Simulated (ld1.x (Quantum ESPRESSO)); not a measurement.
**Logarithmic derivatives: H, TM**

hydrogen (H), norm-conserving Troullier–Martins (Kleinman–Bylander form), made with ld1.x (Quantum ESPRESSO) 7.5 (PBEsol, fully relativistic). Core none, reference 1s1. Waves: 1s (bound): rc 0.70 bohr. Local part: all-electron potential smoothed inside 0.70 bohr (lloc = -1). Core correction: none.

Open shells are filled in proportion to 2j + 1 (rel_dist='average').

The phase is arctan(r·u′/u) with u = r·R(r), unwrapped; energies in Ry, scanned from -2 to 5 Ry. A pole is an energy at which the radial function vanishes at the test radius. The pseudo phase is shifted by a multiple of π to meet the all-electron one at the reference energy, and phase errors are pseudo minus all-electron; the curves can meet again beyond the range given. Levels narrower than the energy grid can be missing from the lists of poles.

**Question.** For each channel, where are the poles, and over which energies does the pseudopotential scatter like the atom?

**Answer.**

| channel | radius (bohr) | reference energy (Ry) | poles, all-electron | poles, pseudo | unbroken range about the reference energy with phases within 0.05 rad | phase error 1 Ry above the reference energy (rad) |
| --- | --- | --- | --- | --- | --- | --- |
| s | 0.80 | -0.47 | none | none | the whole range | +0.000 |

Phases in the s channel:

| E (Ry) | all-electron | pseudo |
| --- | --- | --- |
| -2.00 | 0.601 | 0.601 |
| -1.52 | 0.504 | 0.504 |
| -1.04 | 0.388 | 0.388 |
| -0.56 | 0.250 | 0.250 |
| -0.08 | 0.092 | 0.092 |
| 0.40 | -0.084 | -0.084 |
| 0.88 | -0.269 | -0.268 |
| 1.36 | -0.450 | -0.450 |
| 1.84 | -0.619 | -0.618 |
| 2.32 | -0.768 | -0.767 |
| 2.80 | -0.895 | -0.894 |
| 3.28 | -1.002 | -1.001 |
| 3.76 | -1.092 | -1.091 |
| 4.24 | -1.168 | -1.167 |
| 4.72 | -1.232 | -1.230 |

Time and hardware: the calculation behind this took 0.19 s of wall time on one thread (processor not recorded).
